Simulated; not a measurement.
Reactions of `OB([SiH3])O[SiH3]`.

Program: an electronic-structure code. Geometries: PBE0-D4/def2-TZVP. ΔE: electronic, gas phase. CBS: MP2 limit from def2 TZ/QZ plus the TZ coupled-cluster correction, frozen cores. This one scheme is used for every species. Functionals use def2-TZVPP. Elements past krypton have def2 core potentials. For Cd, Se, Sn outer-core shells are correlated without core-valence functions, which leaves a few kJ/mol of doubt a bond. Scalar relativity is left out up to krypton. One conformer a species, not always the lowest.

```tsv
reaction	PBE0-D4 (kJ/mol)	ωB97X-V (kJ/mol)	MP2/CBS(def2) (kJ/mol)	CCSD(T)/CBS(def2) (kJ/mol)
`OB([SiH3])O[SiH3]` + `[CH3][AlH][SH]` → `[CH3][AlH][S][SiH3]` + `OB(O)[SiH3]`	29	40	35	38
`OB([SiH3])O[SiH3]` + `[OH][Al]([OH])[OH]` → `[OH][Al]([OH])[O][SiH3]` + `OB(O)[SiH3]`	-7	-8	-7	-7
`OB([SiH3])O[SiH3]` + NH₃ → `NB(O)O[SiH3]` + SiH₄	-107	-113	-116	-112
`OB([SiH3])O[SiH3]` + `O=C(O)[SeH]` → `O=C([SeH])O[SiH3]` + `OB(O)[SiH3]`	22	21	19	19
`OB([SiH3])O[SiH3]` + `NCF` → `FCN[SiH3]` + `OB(O)[SiH3]`	57	60	60	60
`OB([SiH3])O[SiH3]` + `[OH][Cd][F]` → `[F][Cd][O][SiH3]` + `OB(O)[SiH3]`	-4	-6	-3	-4
`OB([SiH3])O[SiH3]` + `C[O][SnH]([OH])[Cl]` → `C[O][SnH]([Cl])[O][SiH3]` + `OB(O)[SiH3]`	-4	-5	-7	-7
```

Largest T1 diagnostic: 0.017, for `[OH][Cd][F]`.

Wall-clock times of runs on species here: PBE0-D4/def2-TZVP vibrational analysis (11 runs), 7.5 s to 2.7 min each. They ran on 2 to 4 threads of various AMD EPYC, Arm Neoverse and Intel Xeon processors (where recorded). Some shared hosts; development build.
